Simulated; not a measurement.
## A basis-limit estimate, worked out

An elementary step of CH4BFO2, closed shell (CH₄BFO₂ ([CH3][O][B]([OH])[F]) → CH₂BFO ([F][B]1[CH2][O]1) + H₂O (still joined by a long B–O bond); bonds formed: B1–C4, O2–H5; bonds broken: C4–H5; bonds weakened to dative contacts: B1–O2). “Start” is the structure reached by relaxing down from the saddle towards the reactants; PBE0-D4/def2-TZVP structures. The saddle:

```
9
angstrom
B -0.1986 -0.7477 0.1012
O 1.3300 -0.7216 -0.2365
O -1.0453 -0.1107 -0.7718
C -0.5485 0.8501 0.2255
H 0.9124 0.2707 0.2261
F -0.4950 -1.7570 0.9189
H 1.4559 -0.6255 -1.1894
H -0.1254 1.7336 -0.2573
H -1.2854 1.1079 0.9832
```

Computed with an electronic-structure code (basis: def2-TZVPP and def2-QZVPP); correlated methods freeze the cores.

Energies in eV:

| quantity | saddle | start |
| --- | --- | --- |
| Hartree–Fock, triple zeta (X = 3) | -8549.31501 | -8554.08446 |
| Hartree–Fock, quadruple zeta (X = 4) | -8549.70358 | -8554.48841 |
| MP2 correlation, X = 3 | -27.89387 | -26.87047 |
| MP2 correlation, X = 4 | -30.08773 | -29.07083 |
| CCSD(T) correlation, X = 3 | -29.26639 | -28.33765 |

Work out the barrier at the basis limit: extrapolate Hartree–Fock as E(X) = E∞ + A exp(−7.88 √X) and the MP2 correlation as E(X) = E∞ + B X^−2.97 (the exponents that Neese and Valeev fitted for def2-TZVPP and QZVPP), then add CCSD(T) − MP2 in triple zeta.

Each step is linear, so take the differences first (saddle − start): Hartree–Fock 4.76945 (X = 3) and 4.78483 (X = 4); MP2 correlation -1.02340 and -1.01690; CCSD(T) correlation -0.92874.
Two points give E∞ = E(4) + w [E(4) − E(3)], with w = 1/(exp(7.88 (2 − √3)) − 1) = 0.1377 for Hartree–Fock and w = 1/((4/3)^2.97 − 1) = 0.7407 for the correlation.
Hartree–Fock: 4.78483 + 0.1377 × 0.01538 = 4.7869 eV.
MP2 correlation: -1.01690 + 0.7407 × 0.00650 = -1.0121 eV.
CCSD(T) − MP2: -0.92874 − (-1.02340) = 0.0947 eV.
Sum: 4.7869 + (-1.0121) + 0.0947 = 3.8695 eV, or 89.23 kcal/mol. Plain CCSD(T) in triple zeta gives 3.8407 eV, so the larger basis shifts the result by 0.0288 eV.

No T1 diagnostic of these runs exceeds 0.013.

Labels in which every atom is bracketed show which atoms are joined, not bond orders.

For scale, one of the runs: CCSD(T)/def2-TZVPP, 211 basis functions, launched by `dft run in.yaml --threads 4 --pin off --events-out ev --progress --plain --max-ram 9574MiB`. Time: 87 s of wall clock on 4 CPU threads of an Arm Neoverse V1; the host was shared. Peak host memory: 3.3 GiB.
